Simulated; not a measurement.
Reading a saddle point

A first-order saddle point of SiH6OF2, singlet, PBE0-D4/def2-TZVP, with one imaginary mode of 1002i cm⁻¹:

```
10
angstrom
Si 0.7032 0.3962 -0.0306
H -0.9709 0.3448 -0.1644
H 1.3355 -0.5921 -0.9270
H 1.2652 1.0194 1.1742
O 0.6046 1.7721 -0.9606
H -0.6682 -1.5183 0.9748
F 0.4052 -1.1051 1.1400
H -1.3665 -0.4463 0.0968
F -1.7105 -1.5404 0.5891
H 0.4024 1.6698 -1.8924
```

Computed with an electronic-structure code (basis: def2-TZVPP and def2-QZVPP); correlated methods freeze the cores. Extrapolation: Hartree–Fock as exp(−7.88 √X), correlation as X^−2.97.

Which contacts change along the imaginary mode, and what lies on either side? (Judge from chemistry; the calculation decides.)

Computed: The step is SiH₄O ([OH][SiH3]) + HF + HF → SiH₃OF ([OH][SiH2][F]) + HF + H₂, with the molecules in contact on both sides. Shortening one way: Si1–F7, H2–H8, H6–F9; lengthening the same way: Si1–H2, H6–F7, H8–F9.
```json
{"pair": "Si1–F7", "one side (Å)": "3.07", "saddle (Å)": "1.93", "other side (Å)": "1.62"}
{"pair": "H2–H8", "one side (Å)": "1.57", "saddle (Å)": "0.92", "other side (Å)": "0.75"}
{"pair": "H6–F9", "one side (Å)": "1.74", "saddle (Å)": "1.11", "other side (Å)": "0.93"}
{"pair": "Si1–H2", "one side (Å)": "1.51", "saddle (Å)": "1.68", "other side (Å)": "4.27"}
{"pair": "H6–F7", "one side (Å)": "0.93", "saddle (Å)": "1.16", "other side (Å)": "1.80"}
{"pair": "H8–F9", "one side (Å)": "0.94", "saddle (Å)": "1.25", "other side (Å)": "2.56"}
```

Which side is lower, and how far does the saddle lie above each? (Judge from chemistry; the value comes from the calculation.)

The calculation gives: The side with Si1–F7, H2–H8, H6–F9 short is lower by 132.3 kJ/mol; the saddle lies 255.4 kJ/mol above it and 123.2 kJ/mol above the other (CCSD(T) at an estimated basis limit (MP2 extrapolated from triple and quadruple zeta, plus CCSD(T) − MP2 in triple zeta); electronic energies).

The T1 diagnostic stays at or below 0.013.

Labels in which every atom is bracketed show which atoms are joined, not bond orders.

For scale, one of the runs: CCSD(T)/def2-TZVPP, 219 basis functions, launched by `dft run in.yaml --threads 4 --pin off --events-out ev --progress --plain --max-ram 9574MiB`. Hardware: 4 CPU threads of an Arm Neoverse V1, shared host. Wall time 90 s; peak host memory 3.5 GiB.
